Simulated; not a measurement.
`CB(N)[SiH2]C#N` + HCl → `N#C[SiH2]Cl` + `CBN`  (cleavage of the Si–B bond)

Program: an electronic-structure code. Geometries: PBE0-D4/def2-TZVP. ΔE: electronic, gas phase. CCSD(T)/CBS is the MP2 limit (def2-TZVPP, def2-QZVPP) plus CCSD(T) − MP2 in def2-TZVPP, frozen cores. This one scheme is used for every species. One conformer a species, not always the lowest.

| species | CCSD(T)/CBS(def2) energy (Eh) |
| --- | --- |
| `CB(N)[SiH2]C#N` | -503.64285 |
| HCl | -460.38127 |
| `N#C[SiH2]Cl` | -842.84721 |
| `CBN` | -121.21267 |

Q: Work out ΔE.

A: ΔE = (-842.84721) + (-121.21267) − (-503.64285) − (-460.38127) = -0.03576 Eh = -93.9 kJ/mol.

Largest T1 diagnostic among the species: 0.013.

In def2-TZVPP, CCSD(T) changes the Hartree–Fock value by +24.5 kJ/mol (the triples alone add +2.8 kJ/mol) and MP2 changes it by +15.6 kJ/mol. From PBE to PBE0 (25 % exact exchange), in def2-TZVPP and without D4, ΔE moves by −5.1 kJ/mol. The D4 term adds +6.4 kJ/mol with B3LYP and +4.0 kJ/mol with PBE0; it sums over pairs of atoms, weighted by their polarisabilities, and B3LYP, whose exchange is more repulsive, gets the larger term.

B3LYP here is the variant with VWN-RPA as its local correlation; programs differ in this.

Wall times of runs on species here (2 to 9 atoms): CCSD(T)/def2-QZVPP single point, 0.95 s; PBE0-D4/def2-TZVP vibrational analysis (3 runs), 1.5 to 65 s each. They ran on 2 threads (processor not recorded). The program was a development build.
